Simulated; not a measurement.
Reaction (ligand exchange at a B–C bond): `BCB(C)C` + `N=C(F)S` → `B/N=C(/F)S` + `CB(C)C`

Program: an electronic-structure code. Geometries: PBE0-D4/def2-TZVP. ΔE: electronic, gas phase. CCSD(T)/CBS is the MP2 limit (def2-TZVPP, def2-QZVPP) plus CCSD(T) − MP2 in def2-TZVPP, frozen cores. DFT in def2-TZVPP. One conformer a species, not always the lowest.

`BCB(C)C`:

Z-matrix (Å, degrees):
```
C
B 1 1.585
B 1 1.542 2 105.8
H 1 1.092 2 110.9 3 123.3
H 1 1.097 2 105.2 3 -115.4
C 2 1.565 1 120.5 3 71.9
C 2 1.566 1 119.2 3 -107.7
H 3 1.199 1 120.5 2 -77.9
H 3 1.199 1 121.2 2 98.8
H 6 1.092 2 115.4 1 14.1
H 6 1.094 2 112.1 1 140.2
H 6 1.100 2 107.1 1 -105.0
H 7 1.100 2 106.7 1 -81.0
H 7 1.094 2 113.3 1 34.8
H 7 1.093 2 114.5 1 161.4
```

`N=C(F)S`:

```xyz
6

N    -1.000    0.331    0.689
C    -0.434   -0.271   -0.240
F    -1.160   -1.038   -1.050
S     1.237   -0.366   -0.795
H    -0.367    0.889    1.250
H     1.725    0.455    0.146
```

`B/N=C(/F)S`:

Cartesian coordinates in Å:
```
B -1.190 1.275 -0.478
N -0.236 0.320 -0.261
C 0.590 -0.541 0.009
F 1.476 -0.981 -0.898
S 0.762 -1.324 1.568
H -2.269 0.938 -0.871
H -0.918 2.423 -0.272
H 1.786 -2.111 1.203
```

`CB(C)C`:

```xyz
13

C     0.165    0.807   -1.337
B    -0.009    0.026    0.012
C    -1.226   -0.946    0.192
C     1.047    0.173    1.162
H     0.781    1.707   -1.273
H    -0.785    1.051   -1.821
H     0.678    0.123   -2.030
H    -1.031   -1.786    0.863
H    -1.655   -1.316   -0.743
H    -2.016   -0.352    0.678
H     1.518    1.157    1.215
H     1.856   -0.537    0.930
H     0.676   -0.108    2.151
```

Question: Is it downhill or uphill in electronic energy at CCSD(T)/CBS, and by how much? (Best estimate.)

Answer: Computed: Downhill: ΔE = -91.3 kJ/mol.

Question: What do these levels give: PBE-D4, r2SCAN-D4, ωB97M-V, B2PLYP, HF/def2-TZVPP, HF/def2-QZVPP? (An estimate is asked.)

Answer: The calculation gave: PBE-D4 -102.3, r2SCAN-D4 -99.7, ωB97M-V -95.0, B2PLYP -102.8, HF/def2-TZVPP -95.3, HF/def2-QZVPP -94.8 kJ/mol.

Largest T1 diagnostic among the species: 0.015.

From PBE to PBE0 (25 % exact exchange), in def2-TZVPP and without D4, ΔE moves by +4.1 kJ/mol. The D4 term adds +3.3 kJ/mol with B3LYP and +1.8 kJ/mol with PBE0; it sums over pairs of atoms, weighted by their polarisabilities, and B3LYP, whose exchange is more repulsive, gets the larger term.

B3LYP here is the variant with VWN-RPA as its local correlation; programs differ in this.

Wall times of runs on species here (6 to 15 atoms): PBE-D4/def2-TZVPP single point (4 runs), 1.2 to 3 s each; B97M-V/def2-TZVPP single point (3 runs), 2.9 to 10 s each; r2SCAN-D4/def2-TZVPP single point (4 runs), 1.9 to 5.5 s each; MP2/def2-QZVPP single point (4 runs), 7 to 35 s each; PBE0-D4/def2-TZVP relaxation (4 runs), 8.5 s to 1.7 min each; PBE0-D4/def2-TZVP vibrational analysis (3 runs), 33 s to 1.8 min each. They ran on 2 to 4 threads of various Arm Neoverse and Intel Xeon processors (where recorded). Some hosts were shared, and the program was a development build.
